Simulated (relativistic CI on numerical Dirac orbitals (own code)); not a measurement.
## Slater and spin-orbit integrals, Np⁶⁶⁺

Computed by Dirac-Coulomb-Breit CI, orbitals from a KLI potential per configuration, a model potential for QED, unscaled Slater integrals (own radial code, finite nucleus).

Slater integrals F^k, G^k are unscaled and averaged over j, outside the closed core [Ne]; ζ comes from projecting the Hamiltonian with its Breit term on Σ l·s of the shell.

- 3s2 3p6 3d9: ζ(3d) = 642340 cm⁻¹; <r>(3d) = 0.131, <r^2>(3d) = 0.0199 (bohr units).
- 3s2 3p5 3d10: ζ(3p) = 5.2992e+06 cm⁻¹; <r>(3p) = 0.1436, <r^2>(3p) = 0.02406 (bohr units).
- 3s2 3p6 3d8 4s: F^2(3d,3d) = 781700, F^4(3d,3d) = 504550, ζ(3d) = 649340, G^2(3d,4s) = 87756 cm⁻¹; <r>(3d) = 0.1304, <r^2>(3d) = 0.01972, <r>(4s) = 0.2754, <r^2>(4s) = 0.08565 (bohr units).

**Question.** Give the Racah parameters of the d shell in 3s2 3p6 3d8 4s.

**Answer.** B = F²/49 − 5F⁴/441 = 10232 cm⁻¹ and C = 35F⁴/441 = 40043 cm⁻¹.

Averages of the first 10 configurations, taken without configuration mixing, which lowers the lowest level and can move excited configurations by several eV; other configurations of the list can lie among them:

```tsv
Configuration	Parity	States	Average energy above the lowest level (eV)
3s2 3p6 3d9	even	10	80.2
3s2 3p5 3d10	odd	6	1054.0
3s 3p6 3d10	even	2	2062.4
3s2 3p6 3d8 4s	even	90	2985.4
3s2 3p6 3d8 4p	odd	270	3368.0
3s2 3p4 3d10 4s	even	30	4920.1
3s2 3p6 3d8 4d	even	450	3736.5
3s2 3p5 3d9 4s	odd	120	3947.2
3s2 3p4 3d10 4p	odd	90	5303.5
3s2 3p6 3d8 4f	odd	630	3989.1
```

Run time: the calculation behind this needed 1.1 s of wall time on one thread (processor not recorded).
